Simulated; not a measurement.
Bh V, configuration [Rn] 5f14 6d2.5 7p0.5 (fractional occupations, a model configuration). Calculated with a radial shooting solver on a logarithmic mesh with Libxc functionals: Dirac Kohn-Sham, HCTH/407, spin-unpolarised, spherical densities, point nucleus; open shells are shared between the two j in proportion to 2j + 1.

Radial electron density D(r) = 4 pi r^2 rho(r):

```
   r/bohr * D(r) (the largest magnitude, 215, reaches the edge; | marks zero)
 0.001206 |                 *
 0.001415 |                    *
 0.001661 |                       *
 0.001934 |                          *
 0.002269 |                              *
 0.002663 |                                  *
   0.0031 |                                     *
 0.003638 |                                         *
 0.004269 |                                           *
  0.00497 |                                             *
 0.005832 |                                              *
 0.006844 |                                              *
 0.008032 |                                             *
  0.00935 |                                           *
  0.01097 |                                         *
  0.01288 |                                        *
  0.01499 |                                       *
  0.01759 |                                         *
  0.02064 |                                            *
  0.02403 |                                                *
   0.0282 |                                                    *
   0.0331 |                                                      *
  0.03884 |                                                    *
  0.04521 |                                                 *
  0.05306 |                                             *
  0.06227 |                                             *
  0.07249 |                                                *
  0.08507 |                                                     *
  0.09983 |                                                      *
   0.1162 |                                                 *
   0.1364 |                                         *
     0.16 |                                     *
   0.1878 |                                      *
   0.2186 |                                         *
   0.2566 |                                       *
   0.3011 |                              *
   0.3505 |                     *
   0.4113 |                *
   0.4827 |                *
    0.562 |               *
   0.6595 |             *
   0.7739 |          *
   0.9082 |       *
    1.057 |     *
    1.241 |   *
    1.456 |  *
    1.695 | *
    1.989 |*
    2.334 *
    2.717 *
    3.189 *
    3.742 *
    4.392 *
    5.112 *
    5.999 *
     7.04 *
```

D(r) has 5 maxima, at r = 0.00627, 0.0331, 0.0951, 0.228, 0.523 bohr, and minima at 0.0144, 0.0584, 0.165, 0.456 bohr, inside which lie 2.19, 10.64, 30.36, 63.77 electrons.

Time and hardware: the run behind this took 0.34 s of wall time on one thread (processor not recorded).
